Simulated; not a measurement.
Correlation energies from several functionals, in hartree. Species: Mo [Kr] 4d5 5s1; Mc [Rn] 5f14 6d10 7s2 7p3; Ge2+ [Ar] 3d10 4s2; Se5+ [Ar] 3d10 4s1. Method: non-relativistic Kohn-Sham, PBE, spin-polarised, spherical densities, point nucleus; computed with a radial shooting solver on a logarithmic mesh with Libxc functionals. Every spin shell is full or empty, so the densities are truly spherical. Functionals are evaluated on that one density, not self-consistently.

functional,Mo,Mc,Ge2+,Se5+
PW92,-3.8153,-12.518,-2.7678,-2.7990
VWN5,-3.8329,-12.566,-2.7808,-2.8124
PZ,-3.8080,-12.535,-2.7642,-2.7953
Chachiyo,-3.7593,-12.395,-2.7273,-2.7607
PBE,-2.0813,-7.6186,-1.4557,-1.4632
PBEsol,-2.3691,-8.4608,-1.6685,-1.6730
LYP,-2.0000,-6.3906,-1.4786,-1.4651
P86,-2.3625,-8.5161,-1.6563,-1.6627
PW91,-2.2553,-8.1368,-1.5838,-1.5962
AM05,-3.5428,-11.885,-2.5521,-2.5875
TPSS,-2.0780,-7.6107,-1.4598,-1.4647
revTPSS,-2.1056,-7.6634,-1.4820,-1.4828
r2SCAN,-2.1040,-7.6711,-1.4810,-1.4717
B95,-2.5043,-9.5406,-1.7616,-1.7905
Tao-Mo,-1.9983,-7.4853,-1.3911,-1.3999

Timing: 4 timed runs behind this took 0.15 to 0.32 s of wall time each, on one thread (processor not recorded).
